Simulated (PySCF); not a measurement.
Lowest singlet excitation (eV) of eight silicon and germanium compounds: TDA-PBE beside TDA-PBE0, computed with PySCF for isolated molecules in the bases named; differences from unrounded values. The eight are the first of their class met in an unordered collection, after screening for sound electronic states; none was chosen by its value. Each molecule has one DFT geometry for both levels.

| molecule | basis | TDA-PBE0 | TDA-PBE | difference |
|---|---|---|---|---|
| Cl₂H₄SSi₂, SMILES [SiH2](Cl)S[SiH2]Cl | def2-SVPD | 6.17 | 5.60 | -0.57 |
| C2H8ClNSi, SMILES CN(C)[SiH2]Cl | def2-SVPD | 6.03 | 5.26 | -0.77 |
| C2H7ClOSi2, SMILES C(/[SiH3])=C(\[SiH2]O)Cl | def2-SVPD | 5.66 | 5.00 | -0.66 |
| C₃H₈ClNSi, SMILES C/N=C/[Si@H](Cl)C | def2-SVPD | 4.40 | 4.17 | -0.23 |
| CH4ClFOSi, SMILES C[Si](O)(F)Cl | def2-SVPD | 8.13 | 7.16 | -0.97 |
| SiHFBr2, SMILES Br[SiH](Br)F | def2-SVPD | 6.70 | 6.10 | -0.59 |
| C2H9ClSi3, SMILES C=C(Cl)[SiH2][SiH2][SiH3] | def2-SVPD | 6.01 | 5.18 | -0.83 |
| C2H10FNSi2, SMILES FC[SiH2]NC[SiH3] | def2-SVPD | 5.62 | 4.90 | -0.73 |

TDA-PBE lies below TDA-PBE0 in 8 and above it in 0 of the eight; the mean signed difference is -0.67 and the largest -0.97 eV.
